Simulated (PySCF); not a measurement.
Rn²⁺ (radon, charge +2): UHF calculation

Configuration: [Xe] 4f14 5d10 6s2 6p4, high-spin 3P determinant. Calculation: PySCF 2.14, in cc-pVDZ-PP with ECP60MDF; scalar relativity through the core potential.

```
Total energy                                                  : -286.442671 hartree
One-electron energy                                           : -481.2099 hartree
Hartree (Coulomb) energy                                      : 213.7503 hartree
Exchange energy                                               : -18.9831 hartree
⟨S²⟩                                                          : 2.0049
⟨L²⟩                                                          : 2.012
Sum of ⟨r⟩                                                    : 30.52 bohr
Sum of ⟨r²⟩                                                   : 50.46 bohr²
Traceless quadrupole moment −½Σ⟨3z² − r²⟩ along its main axis : -2.46 e·bohr²
Time after the integrals                                      : 0.07 s of wall time on 1 thread of Neoverse-V1 (shared host)
```

```json
{"shell": "5s α", "electrons": "1", "mean orbital energy (eV)": "-246.73", "spread (eV)": "0", "rms radius, mean of both spins (bohr)": "0.829"}
{"shell": "5s β", "electrons": "1", "mean orbital energy (eV)": "-246.10", "spread (eV)": "0", "rms radius, mean of both spins (bohr)": "0.829"}
{"shell": "5p α", "electrons": "3", "mean orbital energy (eV)": "-170.78", "spread (eV)": "0.880", "rms radius, mean of both spins (bohr)": "0.932"}
{"shell": "5p β", "electrons": "3", "mean orbital energy (eV)": "-170.25", "spread (eV)": "0.279", "rms radius, mean of both spins (bohr)": "0.932"}
{"shell": "5d α", "electrons": "5", "mean orbital energy (eV)": "-76.863", "spread (eV)": "0.987", "rms radius, mean of both spins (bohr)": "1.15"}
{"shell": "5d β", "electrons": "5", "mean orbital energy (eV)": "-76.335", "spread (eV)": "0.585", "rms radius, mean of both spins (bohr)": "1.15"}
{"shell": "6s α", "electrons": "1", "mean orbital energy (eV)": "-49.368", "spread (eV)": "0", "rms radius, mean of both spins (bohr)": "1.95"}
{"shell": "6s β", "electrons": "1", "mean orbital energy (eV)": "-44.273", "spread (eV)": "0", "rms radius, mean of both spins (bohr)": "1.95"}
{"shell": "6p α", "electrons": "3", "mean orbital energy (eV)": "-30.361", "spread (eV)": "1.636", "rms radius, mean of both spins (bohr)": "2.40"}
{"shell": "6p β", "electrons": "1", "mean orbital energy (eV)": "-27.981", "spread (eV)": "0", "rms radius, mean of both spins (bohr)": "2.40"}
```

Energies and moments cover only the electrons outside the core potential. Spin-orbit coupling is strong in this species (close to jj coupling), so the high-spin LS determinant is a model state, not a physical level.
